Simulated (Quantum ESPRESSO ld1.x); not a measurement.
All-electron atom: Fm IV in [Rn] 5f10.5 7p0.5 (fractional occupations, a model configuration). Method: scalar-relativistic Kohn-Sham, BLYP, spin-unpolarised, spherical densities, point nucleus; computed with ld1.x of Quantum ESPRESSO 7.5.

Unscreened Slater integrals over Kohn-Sham orbitals (cm^-1).

| integral | value |
|---|---|
| F0(7p,7p) | 54257 |
| F2(7p,7p) | 30139 |
| F0(7p,5f) | 69814 |
| F2(7p,5f) | 13217 |
| G2(7p,5f) | 3606.6 |
| G4(7p,5f) | 3259.7 |
| F0(7p,6p) | 67215 |
| F2(7p,6p) | 18864 |
| G0(7p,6p) | 3511.6 |
| G2(7p,6p) | 4981.5 |
| F0(7p,6s) | 68871 |
| G1(7p,6s) | 6575.0 |
| F0(5f,5f) | 191260 |
| F2(5f,5f) | 95168 |
| F4(5f,5f) | 62262 |
| F6(5f,5f) | 45768 |
| F0(5f,6p) | 147220 |
| F2(5f,6p) | 63560 |
| G2(5f,6p) | 39420 |
| G4(5f,6p) | 29470 |
| F0(5f,6s) | 171460 |
| G3(5f,6s) | 52068 |
| F0(6p,6p) | 128830 |
| F2(6p,6p) | 70629 |
| F0(6p,6s) | 141330 |
| G1(6p,6s) | 86176 |
| F0(6s,6s) | 160470 |

Derived for the open shells (J is the average intra-shell exchange parameter used in DFT+U). 5f: F4/F2 = 0.654, F6/F2 = 0.481, J = (286 F2 + 195 F4 + 250 F6)/6435 = 7894 cm^-1. 7p: J = F2/5 = 6028 cm^-1.

Timing: the run behind this took 1.9 s (wall time) on one thread (processor not recorded).
